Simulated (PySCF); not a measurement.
Cl₂Si, charge +1, doublet, at a GFN2-xTB geometry (a state made from the parent by changing its charge; the spin is typed, not shown lowest) (core potentials on Cl, Si).

PySCF was given this input:
```python
from pyscf import gto, scf, dft

mol = gto.Mole()
mol.atom = '''
    Si    0.000867    0.003477    0.529362
    Cl    1.150751    1.375041   -0.228899
    Cl   -1.151465   -1.377904   -0.207046
'''
mol.basis = 'lanl2dz'
mol.ecp = {'Cl': 'lanl2dz', 'Si': 'lanl2dz'}
mol.charge = 1
mol.spin = 1
mol.verbose = 4
mol.build()

mf = dft.UKS(mol)
mf.xc = 'blyp'
mf = mf.density_fit(auxbasis='def2-universal-jkfit')
mf.kernel()
mf.analyze()
```

Task: What does this run give for the <S^2>, total energy, nuclear repulsion energy, number of basis functions, HOMO energy?

Result: 
```yaml
"<S^2>": 0.753
total_energy: -33.3137 Eh
nuclear_repulsion_energy: 22.4705 Eh
number_of_basis_functions: 24
HOMO energy: -13.20 eV
```

These values belong to the state on which the SCF converged, which isn't shown to be the lowest.
